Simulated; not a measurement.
The numbers below are computed, except where a source is named.
Species: a nucleus of charge 100.9 with 100 electrons. Configuration: [Rn] 5f13 7s1.

Level of theory: scalar-relativistic Kohn-Sham, PBEsol, spin-polarised, spherical densities, finite nucleus; open shells are filled with parallel spins first (spin-orbit coupling, left out, can overturn this in heavy ions); Fermi nuclear charge, rms radius 5.89 fm (estimated from 0.836 A^(1/3) + 0.57 fm) (a radial shooting solver on a logarithmic mesh with Libxc functionals).

Energy parts (hartree):
part                       energy
total                 -35507.6920
kinetic                43595.5873
electron-nucleus      -91583.0351
Hartree                13031.4379
exchange-correlation    -551.6822

Orbitals (lengths in bohr, moments of r in powers of bohr):
| orbital | occ. | eigenvalue (hartree) | <r^2> |
|---|---|---|---|
| 1s up | 1 | -5358.095 | 0.0001995 |
| 1s down | 1 | -5358.095 | 0.0001995 |
| 2s up | 1 | -1039.393 | 0.002941 |
| 2s down | 1 | -1039.393 | 0.002941 |
| 2p up | 3 | -832.1519 | 0.002782 |
| 2p down | 3 | -832.1515 | 0.002782 |
| 3s up | 1 | -270.0203 | 0.01889 |
| 3s down | 1 | -270.0150 | 0.01889 |
| 3p up | 3 | -213.6749 | 0.02111 |
| 3p down | 3 | -213.6692 | 0.02111 |
| 3d up | 5 | -171.5607 | 0.01775 |
| 3d down | 5 | -171.5562 | 0.01775 |
| 4s up | 1 | -72.40086 | 0.08553 |
| 4s down | 1 | -72.39719 | 0.08553 |
| 4p up | 3 | -54.06628 | 0.1027 |
| 4p down | 3 | -54.06305 | 0.1027 |
| 4d up | 5 | -38.02258 | 0.1109 |
| 4d down | 5 | -38.01896 | 0.1109 |
| 4f up | 7 | -21.88663 | 0.1044 |
| 4f down | 7 | -21.88130 | 0.1044 |
| 5s up | 1 | -16.81159 | 0.3469 |
| 5s down | 1 | -16.79604 | 0.3467 |
| 5p up | 3 | -10.90898 | 0.4501 |
| 5p down | 3 | -10.88960 | 0.4498 |
| 5d up | 5 | -5.39316 | 0.6069 |
| 5d down | 5 | -5.37104 | 0.6067 |
| 5f up | 7 | -0.41403 | 1.499 |
| 5f down | 6 | -0.39156 | 1.492 |
| 6s up | 1 | -2.48057 | 1.699 |
| 6s down | 1 | -2.46073 | 1.701 |
| 6p up | 3 | -1.14971 | 2.863 |
| 6p down | 3 | -1.13145 | 2.846 |
| 7s up | 1 | -0.34140 | 13.54 |
| 7s down | 0 | -0.30532 | 13.49 |

The highest occupied level is 7s up at -9.290 eV. The electron density at the nucleus is 1.48e+07 e/bohr^3 (large components only). Summed over all electrons, <r^2> = 66.70 bohr^2, which gives a Langevin (diamagnetic) susceptibility term of -52.8 x 10^-6 cm^3/mol.

Time and hardware: the run behind this needed 0.29 s (wall time) on one thread (processor not recorded).
